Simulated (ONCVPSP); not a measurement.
PBEsol ONCV dataset for rhodium, scalar-relativistic all-electron reference.

ONCVPSP 4.0.1 was run on this input:

```
# ATOM AND REFERENCE CONFIGURATION
# atsym  z   nc   nv     iexc    psfile
  Rh 45.00    6    4  -116133      upf
#
#   n    l    f
    1    0    2.00
    2    0    2.00
    2    1    6.00
    3    0    2.00
    3    1    6.00
    3    2   10.00
    4    0    2.00
    4    1    6.00
    4    2    8.00
    5    0    1.00
#
# PSEUDOPOTENTIAL AND OPTIMIZATION
# lmax
    2
#
#   l,   rc,      ep,       ncon, nbas, qcut
    0    1.65    0.00    4    8    6.70
    1    1.45    0.00    3    7    8.20
    2    1.20    0.00    4    8    8.30
#
# LOCAL POTENTIAL
# lloc, lpopt,  rc(5),   dvloc0
    4    5    1.10    2.00
#
# VANDERBILT-KLEINMAN-BYLANDER PROJECTORs
# l, nproj, debl
    0    2    2.50
    1    2    2.30
    2    2    1.60
#
# MODEL CORE CHARGE
# icmod, fcfact, rcfact
    0    0.00    0.00
#
# LOG DERIVATIVE ANALYSIS
# epsh1, epsh2, depsh
   -5.00    5.00    0.04
#
# OUTPUT GRID
# rlmax, drl
    6.00    0.01
#
# TEST CONFIGURATIONS
# ncnf
    4
# nvcnf
#   n    l    f
    4
    4    0    2.00
    4    1    6.00
    4    2    8.00
    5    0    0.00
#
    4
    4    0    2.00
    4    1    6.00
    4    2    7.00
    5    0    0.00
#
    4
    4    0    2.00
    4    1    6.00
    4    2    6.00
    5    0    0.00
#
    4
    4    0    1.00
    4    1    6.00
    4    2    8.00
    5    0    1.00
#
```

Command:

```bash
oncvpsp.x < Rh.dat > Rh.out
```

Resulting log (shortened: citation, most of the input echo, consistency checks and plot data are left out):

```
ONCVPSP  (Optimized Norm-Conservinng Vanderbilt PSeudopotential)
scalar-relativistic version 4.0.1

#   n    l    f        energy (Ha)
    1    0    2.00    -8.4617045E+02
    2    0    2.00    -1.2268211E+02
    2    1    6.00    -1.0996866E+02
    3    0    2.00    -2.1913159E+01
    3    1    6.00    -1.7734384E+01
    3    2   10.00    -1.1047510E+01
    4    0    2.00    -3.0292811E+00
    4    1    6.00    -1.8514164E+00
    4    2    8.00    -2.1877864E-01
    5    0    1.00    -1.5897003E-01

Reference configufation results
  iterations    28
  all-electron total energy (Ha)   -4.78172702D+03

Begin loop to  construct optimized pseudo wave functions
and semi-local pseudopoentials for all angular momenta

Calculating optimized projector #   1

 for l=   0

    Fraction of norm inside rc  0.960614
    Optimizing pswf for qcut=   6.69 a_B^-1,  ecut=  22.37 Ha
    Residual kinetic energy error=  3.24D-05 Ha

    Energy error per electron        Cutoff
         Ha          eV             Ha
         0.01000     0.27211       11.59
         0.00100     0.02721       16.93
         0.00010     0.00272       20.46
         0.00001     0.00027       46.97

Calculating optimized projector #   2

 for l=   0

    Fraction of norm inside rc  0.055017
    Optimizing pswf for qcut=   6.69 a_B^-1,  ecut=  22.37 Ha
    Residual kinetic energy error=  3.10D-05 Ha

    Energy error per electron        Cutoff
         Ha          eV             Ha
         0.01000     0.27211        5.20
         0.00100     0.02721       15.58
         0.00010     0.00272       20.18
         0.00001     0.00027       33.55

   Wellstate for l =  1  n =  5
     eigenvalue =   0.4486
     asymptotic potential =   0.9486
     half-point radius =  2.9529

Calculating optimized projector #   1

 for l=   1

    Fraction of norm inside rc  0.840554
    Optimizing pswf for qcut=   8.19 a_B^-1,  ecut=  33.52 Ha
    Residual kinetic energy error=  6.07D-06 Ha

    Energy error per electron        Cutoff
         Ha          eV             Ha
         0.01000     0.27211       12.07
         0.00100     0.02721       15.36
         0.00010     0.00272       26.13
         0.00001     0.00027       31.85

Calculating optimized projector #   2

 for l=   1

    Fraction of norm inside rc  0.081033
    Optimizing pswf for qcut=   8.19 a_B^-1,  ecut=  33.52 Ha
    Residual kinetic energy error=  6.96D-06 Ha

    Energy error per electron        Cutoff
         Ha          eV             Ha
         0.01000     0.27211       10.75
         0.00100     0.02721       14.31
         0.00010     0.00272       26.30
         0.00001     0.00027       32.96

   Wellstate for l =  2  n =  5
     eigenvalue =   1.3812
     asymptotic potential =   1.8812
     half-point radius =  2.8574

Calculating optimized projector #   1

 for l=   2

    Fraction of norm inside rc  0.350125
    Optimizing pswf for qcut=   8.31 a_B^-1,  ecut=  34.57 Ha
    Residual kinetic energy error=  1.31D-04 Ha

    Energy error per electron        Cutoff
         Ha          eV             Ha
         0.01000     0.27211       21.75
         0.00100     0.02721       28.74
         0.00010     0.00272       35.61
         0.00001     0.00027      136.79

Calculating optimized projector #   2

 for l=   2

    Fraction of norm inside rc  0.137294
    Optimizing pswf for qcut=   8.31 a_B^-1,  ecut=  34.57 Ha
    Residual kinetic energy error=  2.37D-04 Ha

    Energy error per electron        Cutoff
         Ha          eV             Ha
         0.01000     0.27211       21.82
         0.00100     0.02721       29.74
         0.00010     0.00272       37.94
         0.00001     0.00027      125.20

Construct Vanderbilt / Kleinmman-Bylander projectors

B matrix Hermiticity error, ll=   0
   1   2    2.9999E-04

  Orthonormal projector coefficients  1.0719E+01  1.8325E+00

B matrix Hermiticity error, ll=   1
   1   2    3.3065E-04

  Orthonormal projector coefficients  6.9069E+00  1.0898E+00

B matrix Hermiticity error, ll=   2
   1   2    2.0037E-04

  Orthonormal projector coefficients  2.7050E+00  9.5255E-01

Pseudoatom total energy -110.798627

Diagnostic tests using Vanderbilt-Kleinman-Bylander pseudopotentials
  1 or more projectors used as specified by nproj input data

   l    rcore       rmatch      e in        delta e   norm test  slope test

   0   1.6532446   1.7034407  -3.0292811   0.0000031   1.0001894   1.0001748
   0   1.6532446   1.7034407  -0.1589700   0.0000032   1.0000351   1.0000280

   1   1.4580738   1.5023441  -1.8514164   0.0000176   1.0001645   1.0001902
   1   1.4580738   1.5023441   0.4485836   0.0000242   1.0003658   1.0003658

   2   1.2040489   1.2406064  -0.2187786   0.0000202   1.0001035   1.0001657
   2   1.2040489   1.2406064   1.3812214   0.0000313   1.0003171   1.0003171

 Testing for bound ghosts
   n   l    E NL Schr. Eq   E Basis Diag.   E Cutoff

   1   0       -3.029278       -3.029277     96.85
   2   0       -0.158967       -0.095139     96.85

   2   1       -1.851399       -1.851392    105.03

   3   2       -0.218758       -0.189756    236.86

 Testing for highly-localized positive-energy ghosts
       l    <radius>/rc     E Basis Diag.   E Cutoff

       0        0.974105        6.235586     96.85  WARNING - GHOST(+)

Test configuration 0

   n   l     f        eae           eps        diff
   1   0  2.0000 -846.17045429
   2   0  2.0000 -122.68211064
   2   1  6.0000 -109.96865869
   3   0  2.0000  -21.91315943
   3   1  6.0000  -17.73438401
   3   2 10.0000  -11.04751000
   4   0  2.0000   -3.02928106   -3.02927796    3.10D-06
   4   1  6.0000   -1.85141641   -1.85139878    1.76D-05
   4   2  8.0000   -0.21877864   -0.21875845    2.02D-05
   5   0  1.0000   -0.15897003   -0.15896687    3.16D-06

    Total energies and differences
      AE_ref= -4.78172702D+03  AE_tst= -4.78172702D+03  dif=  0.00D+00
      PS_ref= -1.10798627D+02  PS_tst= -1.10798627D+02  dif= -3.69D-13
      PSP excitation error=  3.69D-13

Test configuration 1

   n   l     f        eae           eps        diff
   1   0  2.0000 -846.45161245
   2   0  2.0000 -122.95905032
   2   1  6.0000 -110.24585141
   3   0  2.0000  -22.19150740
   3   1  6.0000  -18.01271949
   3   2 10.0000  -11.32548013
   4   0  2.0000   -3.31145919   -3.31206704   -6.08D-04
   4   1  6.0000   -2.13492264   -2.13519781   -2.75D-04
   4   2  8.0000   -0.49932133   -0.49927882    4.25D-05

    Total energies and differences
      AE_ref= -4.78172702D+03  AE_tst= -4.78145278D+03  dif=  2.74D-01
      PS_ref= -1.10798627D+02  PS_tst= -1.10524325D+02  dif=  2.74D-01
      PSP excitation error= -6.72D-05

Test configuration 2

   n   l     f        eae           eps        diff
   1   0  2.0000 -846.94825661
   2   0  2.0000 -123.45987137
   2   1  6.0000 -110.74636260
   3   0  2.0000  -22.69005348
   3   1  6.0000  -18.51126333
   3   2 10.0000  -11.82450257
   4   0  2.0000   -3.79869385   -3.79914185   -4.48D-04
   4   1  6.0000   -2.61600467   -2.61616077   -1.56D-04
   4   2  7.0000   -0.94578934   -0.94576134    2.80D-05

    Total energies and differences
      AE_ref= -4.78172702D+03  AE_tst= -4.78073581D+03  dif=  9.91D-01
      PS_ref= -1.10798627D+02  PS_tst= -1.09807347D+02  dif=  9.91D-01
      PSP excitation error= -7.23D-05

Test configuration 3

   n   l     f        eae           eps        diff
   1   0  2.0000 -847.52548216
   2   0  2.0000 -124.04322160
   2   1  6.0000 -111.32935603
   3   0  2.0000  -23.26734875
   3   1  6.0000  -19.08854845
   3   2 10.0000  -12.40275555
   4   0  2.0000   -4.35255054   -4.35310613   -5.56D-04
   4   1  6.0000   -3.16069344   -3.16060585    8.76D-05
   4   2  6.0000   -1.45137944   -1.45117981    2.00D-04

    Total energies and differences
      AE_ref= -4.78172702D+03  AE_tst= -4.77954171D+03  dif=  2.19D+00
      PS_ref= -1.10798627D+02  PS_tst= -1.08613243D+02  dif=  2.19D+00
      PSP excitation error= -8.21D-05

Test configuration 4

   n   l     f        eae           eps        diff
   1   0  2.0000 -846.78216157
   2   0  2.0000 -123.25762262
   2   1  6.0000 -110.54647108
   3   0  2.0000  -22.48407310
   3   1  6.0000  -18.30504432
   3   2 10.0000  -11.61669147
   4   0  1.0000   -3.53056191   -3.54585937   -1.53D-02
   4   1  6.0000   -2.33909953   -2.34555270   -6.45D-03
   4   2  8.0000   -0.65324968   -0.65305496    1.95D-04
   5   0  1.0000   -0.45157291   -0.45217432   -6.01D-04

    Total energies and differences
      AE_ref= -4.78172702D+03  AE_tst= -4.77845694D+03  dif=  3.27D+00
      PS_ref= -1.10798627D+02  PS_tst= -1.07519743D+02  dif=  3.28D+00
      PSP excitation error= -8.80D-03
```

The run took about 4.8 s on one core of a shared server CPU.
